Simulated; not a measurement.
Computed with an electronic-structure code.

Basis-set series for C₂H₅IOSi (`C=C[SiH](O)I`). Total charge 0; spin multiplicity 1. I: def2 effective core potential. Geometry: relaxed with PBE0-D4/def2-TZVP. It is one conformer, not always the lowest.

Cartesian coordinates in Å:
```
C -1.4782 -0.6278 0.5467
C -0.2092 -0.4135 0.8840
Si 0.9141 0.6296 -0.1472
O 0.2091 1.0988 -1.5481
I 2.9249 -0.7052 -0.6096
H -2.1407 -1.2406 1.1513
H -1.9093 -0.1931 -0.3505
H 0.1815 -0.8670 1.7929
H 1.3543 1.8619 0.5386
H 0.1534 0.4570 -2.2582
```

```
functional       basis  functions  energy (Eh)  HOMO (eV)  LUMO (eV)
   PBE0-D4    def2-SVP        111   -741.21499      -7.46      -0.83
   PBE0-D4  def2-TZVPP        255   -741.51490      -7.54      -0.99
   ωB97M-V    def2-SVP        111   -741.38835      -9.56       1.31
   ωB97M-V  def2-TZVPP        255   -741.69625      -9.67       1.05
```

(1) Give the rows for def2-QZVPP. (Estimate.)

Results:

(1) The calculation gave: 
```tsv
functional	basis	functions	energy (Eh)	HOMO (eV)	LUMO (eV)
PBE0-D4	def2-QZVPP	473	-741.53475	-7.56	-1.03
ωB97M-V	def2-QZVPP	473	-741.71492	-9.69	0.94
```

Positive LUMOs are unbound and depend on the basis.

Wall-clock times of runs on this molecule (10 atoms): PBE0-D4/def2-SVP single point, 1.2 s; B97M-V/def2-TZVPP single point, 8.5 s; wB97M-V/def2-TZVPP single point, 11 s; PBE0-D4/def2-TZVP vibrational analysis, 2.5 min. They ran on 4 threads of Arm Neoverse V2. The hosts were shared, and the program was a development build.
